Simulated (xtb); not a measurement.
Relaxation of H7Si3 (intended: SMILES [SiH3][SiH][SiH3]; flat 2D drawing taken as the geometry). Method: GFN2-xTB as run in xtb 6.7.1.

```bash
xtb start.xyz --gfn 2 --chrg 0 --uhf 1 --ohess vtight --cycles 600 --iterations 500
```

```xyz
10

Si    -0.323979     1.500819    -1.280642
Si     0.869839    -0.158035    -0.239710
Si    -0.114320    -1.421733     1.401946
H     -1.089116     2.564041    -1.947825
H      0.844311     1.821740    -2.109143
H     -1.493835     1.179530    -0.451088
H      2.275800    -0.413123    -0.627499
H     -0.742594    -2.228441     2.449939
H      1.133197    -2.181686     1.564815
H     -1.359484    -0.663224     1.239395
```

Output:

```
   -------------------------------------------------
          |                Calculation Setup                |
           -------------------------------------------------

          program call               : xtb start.xyz --gfn 2 --chrg 0 --uhf 1 --ohess vtight --cycles 600 --iterations 500
          coordinate file            : start.xyz


           -------------------------------------------------
          |                 G F N 2 - x T B                 |
           -------------------------------------------------

        Reference                      10.1021/acs.jctc.8b01176
      * Hamiltonian:
        H0-scaling (s, p, d)           1.850000    2.230000    2.230000
        zeta-weighting                 0.500000
      * Dispersion:
        s8                             2.700000
        a1                             0.520000
        a2                             5.000000
        s9                             5.000000
      * Repulsion:
        kExp                           1.500000    1.000000
        rExp                           1.000000
      * Coulomb:
        alpha                          2.000000
        third order                    shell-resolved
        anisotropic                    true
        a3                             3.000000
        a5                             4.000000
        cn-shift                       1.200000
        cn-exp                         4.000000
        max-rad                        5.000000


          ...................................................
          :                      SETUP                      :
          :.................................................:
          :  # basis functions                  37          :
          :  # atomic orbitals                  34          :
          :  # shells                           16          :
          :  # electrons                        19          :
          :  max. iterations                   500          :
          :  Hamiltonian                  GFN2-xTB          :
          :  restarted?                      false          :
          :  GBSA solvation                  false          :
          :  PC potential                    false          :
          :  electronic temp.          300.0000000     K    :
          :  accuracy                    1.0000000          :
          :  -> integral cutoff          0.2500000E+02      :
          :  -> integral neglect         0.1000000E-07      :
          :  -> SCF convergence          0.1000000E-05 Eh   :
          :  -> wf. convergence          0.1000000E-03 e    :
          :  Broyden damping             0.4000000          :
          :  net charge                          0          :
          :  unpaired electrons                  1          :
          ...................................................

 iter      E             dE          RMSdq      gap      omega  full diag
   1     -8.5320580 -0.853206E+01  0.143E+01    0.88       0.0  T
   2     -8.6513484 -0.119290E+00  0.106E+01    0.75       1.0  T
   3     -8.5796152  0.717332E-01  0.331E+00    1.28       1.0  T
   4     -8.5451892  0.344260E-01  0.386E+00    0.42       1.0  T
   5     -8.6610864 -0.115897E+00  0.168E+00    0.89       1.0  T
   6     -8.6613242 -0.237854E-03  0.108E+00    0.84       1.0  T
   7     -8.6617593 -0.435031E-03  0.960E-01    0.85       1.0  T
   8     -8.6605488  0.121045E-02  0.603E-01    1.00       1.0  T
   9     -8.6629782 -0.242935E-02  0.162E-01    0.91       1.0  T
  10     -8.6629924 -0.142125E-04  0.443E-02    0.90       1.0  T
  11     -8.6629756  0.167520E-04  0.591E-02    0.89       1.0  T
  12     -8.6629880 -0.123451E-04  0.398E-02    0.91       1.0  T
  13     -8.6629955 -0.753692E-05  0.133E-02    0.90       2.4  T
  14     -8.6629958 -0.331306E-06  0.166E-03    0.90      19.0  T
  15     -8.6629959 -0.108867E-07  0.938E-04    0.90      33.7  T
  16     -8.6629959 -0.263834E-08  0.195E-04    0.90     161.9  T

   *** convergence criteria satisfied after 16 iterations ***

         #    Occupation            Energy/Eh            Energy/eV
      -------------------------------------------------------------
         1        2.0000           -0.7314421             -19.9036
       ...           ...                  ...                  ...
         4        2.0000           -0.4241269             -11.5411
         5        2.0000           -0.4146814             -11.2841
         6        2.0000           -0.3969417             -10.8013
         7        2.0000           -0.3886488             -10.5757
         8        2.0000           -0.3463374              -9.4243
         9        1.9999           -0.2940233              -8.0008
        10        1.0001           -0.2770078              -7.5378 (HOMO)
        11                         -0.2439190              -6.6374 (LUMO)
        12                         -0.2111363              -5.7453
        13                         -0.1569569              -4.2710
[...]
                             8 H    0.890
     4   1 H    0.979 --     1 Si   0.892
     5   1 H    0.983 --     1 Si   0.891
     6   1 H    0.985 --     1 Si   0.891
     7   1 H    0.985 --     2 Si   0.895
     8   1 H    0.985 --     3 Si   0.890
     9   1 H    0.983 --     3 Si   0.891
    10   1 H    0.979 --     3 Si   0.892
 ---------------------------------------------------------------------------

Topologies differ in total number of bonds
Writing topology from bond orders to xtbtopo.mol

molecular dipole:
                 x           y           z       tot (Debye)
 q only:        0.305       0.077       0.044
   full:        0.062      -0.078      -0.085       0.333
molecular quadrupole (traceless):
                xx          xy          yy          xz          yz          zz
 q only:        1.427       1.330      -0.577       0.676       3.960      -0.850
  q+dip:        0.517       0.603      -0.191       0.230       2.716      -0.327
   full:        1.108       0.633      -0.486       0.043       3.870      -0.622

           -------------------------------------------------
          |                Geometry Summary                 |
           -------------------------------------------------

      molecular mass/u    :       91.3120814
   center of mass at/Å    :        0.1442241       0.0577891       0.0421865
  moments of inertia/u·Å² :        0.3541308E+02   0.2854302E+03   0.3084519E+03
rotational constants/cm⁻¹ :        0.4760285E+00   0.5906044E-01   0.5465239E-01

 * 9 selected distances

     #   Z          #   Z                                           value/Å
     1  14 Si       2  14 Si                                      2.2941146
Molecule has the following symmetry elements: (sigma)
It seems to be the Cs point group
     2  14 Si       3  14 Si                                      2.2942773 (max)
     1  14 Si       4   1 H                                       1.4675655 (min)
     1  14 Si       5   1 H                                       1.4676431
     1  14 Si       6   1 H                                       1.4714749
     2  14 Si       7   1 H                                       1.4805476
     3  14 Si       8   1 H                                       1.4714979
     3  14 Si       9   1 H                                       1.4676923
     3  14 Si      10   1 H                                       1.4675685

 * 2 distinct bonds (by element types)

   Z      Z             #   av. dist./Å        max./Å        min./Å
   1 H   14 Si          7     1.4705700     1.4805476     1.4675655
  14 Si  14 Si          2     2.2941959     2.2942773     2.2941146

           -------------------------------------------------
          |               Frequency Printout                |
           -------------------------------------------------
 projected vibrational frequencies (cm⁻¹)
eigval :       -0.00    -0.00     0.00     0.00     0.00     0.00
eigval :       52.22    54.26    89.83   280.29   372.81   399.02
eigval :      418.40   426.19   472.88   542.80   605.39   765.67
eigval :      800.41   805.31   818.51   842.48   847.85  2069.46
eigval :     2156.82  2164.03  2198.94  2201.07  2208.88  2211.00
 reduced masses (amu)
   1: 25.42   2: 22.40   3: 24.55   4: 24.68   5: 24.44   6: 19.37   7:  6.24   8:  1.24
   9: 23.03  10:  4.34  11:  3.19  12: 21.12  13:  3.40  14:  5.25  15:  9.42  16: 23.50
  17:  5.40  18:  3.22  19:  2.93  20:  2.02  21:  2.31  22:  1.79  23:  1.79  24:  1.88
  25:  1.97  26:  1.95  27:  2.03  28:  1.74  29:  1.48  30:  1.84
 IR intensities (km·mol⁻¹)
   1:  0.01   2:  0.04   3:  0.01   4:  0.01   5:  0.04   6:  0.09   7:  0.45   8:  0.11
   9:  1.91  10: 13.34  11: 12.45  12: 13.70  13: 22.51  14: 67.17  15: 32.57  16: 30.86
  17:446.53  18:******  19:136.32  20: 15.97  21:351.01  22: 51.18  23:204.27  24:295.16
  25: 19.31  26:652.40  27: 67.04  28:174.85  29:279.28  30:673.90
 Raman intensities (Ä⁴*amu⁻¹)
   1:  0.00   2:  0.00   3:  0.00   4:  0.00   5:  0.00   6:  0.00   7:  0.00   8:  0.00
   9:  0.00  10:  0.00  11:  0.00  12:  0.00  13:  0.00  14:  0.00  15:  0.00  16:  0.00
  17:  0.00  18:  0.00  19:  0.00  20:  0.00  21:  0.00  22:  0.00  23:  0.00  24:  0.00
  25:  0.00  26:  0.00  27:  0.00  28:  0.00  29:  0.00  30:  0.00
 output can be read by thermo (or use thermo option).
 writing <g98.out> molden fake output.
 recommended (thermochemical) frequency scaling factor: 1.0
           -------------------------------------------------
          |             Thermodynamic Functions             |
           -------------------------------------------------

cs  symmetry found (for desy threshold:  0.10E+00) used in thermo

          ...................................................
          :                      SETUP                      :
          :.................................................:
          :  # frequencies                          24      :
          :  # imaginary freq.                       0      :
          :  linear?                             false      :
          :  only rotor calc.                    false      :
          :  symmetry                               cs      :
          :  rotational number                       1      :
          :  scaling factor                  1.0000000      :
          :  rotor cutoff                   50.0000000 cm⁻¹ :
          :  imag. cutoff                  -20.0000000 cm⁻¹ :
          :.................................................:

    mode    ω/cm⁻¹     T·S(HO)/kcal·mol⁻¹    T·S(FR)/kcal·mol⁻¹   T·S(vib)
   ------------------------------------------------------------------------
       1     52.22    -1.41067 ( 54.34%)    -1.04321 ( 45.66%)    -1.24288
       2     54.26    -1.38817 ( 58.10%)    -1.03192 ( 41.90%)    -1.23888
       3     89.83    -1.09234 ( 91.24%)    -0.88271 (  8.76%)    -1.07398
       4    280.29    -0.45674 ( 99.90%)    -0.54581 (  0.10%)    -0.45683
   ------------------------------------------------------------------------

   temp. (K)  partition function   enthalpy   heat capacity  entropy
                                   cal/mol     cal/K/mol   cal/K/mol   J/K/mol
 298.15  VIB   199.                 3217.810     19.827     20.183
         ROT  0.135E+06              888.752      2.981     26.455
         INT  0.268E+08             4106.562     22.808     46.638
         TR   0.844E+27             1481.254      4.968     39.429
         TOT                        5587.8162    27.7760    86.0674   360.1059

       T/K    H(0)-H(T)+PV         H(T)/Eh          T*S/Eh         G(T)/Eh
   ------------------------------------------------------------------------
    298.15    0.890475E-02    0.631355E-01    0.408934E-01    0.222421E-01
   ------------------------------------------------------------------------

         :::::::::::::::::::::::::::::::::::::::::::::::::::::
         ::                  THERMODYNAMIC                  ::
         :::::::::::::::::::::::::::::::::::::::::::::::::::::
         :: total free energy          -8.660876701408 Eh   ::
         ::.................................................::
         :: total energy               -8.683118780623 Eh   ::
         :: zero point energy           0.054230710646 Eh   ::
         :: G(RRHO) w/o ZPVE           -0.031988631431 Eh   ::
         :: G(RRHO) contrib.            0.022242079214 Eh   ::
         :::::::::::::::::::::::::::::::::::::::::::::::::::::

optimized geometry written to: xtbopt.xyz


           -------------------------------------------------
          | TOTAL ENERGY               -8.683118780623 Eh   |
          | TOTAL ENTHALPY             -8.619983318043 Eh   |
          | TOTAL FREE ENERGY          -8.660876701408 Eh   |
          | GRADIENT NORM               0.000319182115 Eh/α |
          | HOMO-LUMO GAP               2.084182167328 eV   |
           -------------------------------------------------
```

xtb reports convergence, with a final gradient norm of 0.00032 Eh/bohr and no imaginary frequencies: the flat start has relaxed to a Cs minimum with the intended bonds.
